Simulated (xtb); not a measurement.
H$_{9}$N$_{3}$Si$_{3}$, charge -1, sextet, at a GFN2-xTB geometry of the parent state (a state made from the parent by changing its charge; the spin is typed, not shown lowest).

xtb was given this input:
```
$ xtb mol.xyz --gfn 2 --chrg -1 --uhf 5 --json

# file mol.xyz
15

Si     1.66547442    -0.48907564    -0.59819950
N      0.59418415    -1.50472773     0.32249669
Si    -1.10568783    -1.24155363     0.41227852
N     -1.39538756     0.41725957     0.77463053
Si    -0.62575011     1.72431754    -0.07751450
N      1.00420036     1.12074811    -0.34532915
H      1.74247123    -0.70119423    -2.07046356
H      3.01349731    -0.73837966    -0.04327928
H      0.87755749    -2.46913715     0.37976229
H     -1.69090226    -1.51990684    -0.97964277
H     -1.83115545    -2.19718535     1.28224697
H     -2.32319235     0.62288539     1.10713860
H     -0.75163728     2.89885584     0.81235450
H     -1.16994070     2.11228503    -1.40861257
H      1.63581267     1.84718153    -0.65399401
```

### Question
What does this run give for the total energy, partial charges in atom order?

### Answer

```yaml
total_energy: -18.314450 Ha
partial_charges_in_atom_order: Si1 0.26, N2 -0.37, Si3 0.27, N4 -0.37, Si5 0.26, N6 -0.36, H7 -0.13, H8 -0.16, H9 0.06, H10 -0.10, H11 -0.20, H12 0.06, H13 -0.16, H14 -0.13, H15 0.07
```
